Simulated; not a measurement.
Results of a calculation; reference values are marked as such.
Species: Zn. Configuration: [Ar] 3d10 4s1.75 5s0.25 (fractional occupations, a model configuration). Level of theory: scalar-relativistic Kohn-Sham, PBE, spin-polarised, spherical densities, finite nucleus; open shells are filled with parallel spins first; Fermi nuclear charge, rms radius 3.9283 fm (a radial shooting solver on a logarithmic mesh with Libxc functionals).

Unscreened Slater integrals over Kohn-Sham orbitals (eV). They are taken over the spin-up orbitals.

| integral | value |
|---|---|
| F0(5s,5s) | 2.3729 |
| F0(5s,4s) | 3.0764 |
| G0(5s,4s) | 0.10742 |
| F0(5s,3d) | 3.1922 |
| G2(5s,3d) | 0.053322 |
| F0(5s,3p) | 3.2044 |
| G1(5s,3p) | 0.028734 |
| F0(4s,4s) | 9.5376 |
| F0(4s,3d) | 12.269 |
| G2(4s,3d) | 1.3580 |
| F0(4s,3p) | 12.529 |
| G1(4s,3p) | 0.60494 |
| F0(3d,3d) | 28.288 |
| F2(3d,3d) | 12.739 |
| F4(3d,3d) | 7.8638 |
| F0(3d,3p) | 31.017 |
| F2(3d,3p) | 14.386 |
| G1(3d,3p) | 17.754 |
| G3(3d,3p) | 10.720 |
| F0(3p,3p) | 34.511 |
| F2(3p,3p) | 17.196 |

Cost: the calculation behind this needed 0.34 s of wall time on one thread (processor not recorded).
